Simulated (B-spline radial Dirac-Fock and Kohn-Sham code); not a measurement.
These are calculated numbers from a radial B-spline solver; the model is independent-particle radiative and Coulomb Auger rates from relativistic LDA hole-state orbitals, with Dirac-Fock energies. Free neutral atoms.

Question: Order these holes by fluorescence yield, smallest first.
A. Ts K (1s)
B. Pu M4 (3d3/2)
C. Dy L2 (2p1/2)
D. Au M5 (3d5/2)
E. La M5 (3d5/2)

Answer: E (0.000496), D (0.0248), B (0.0521), C (0.193), A (0.982).
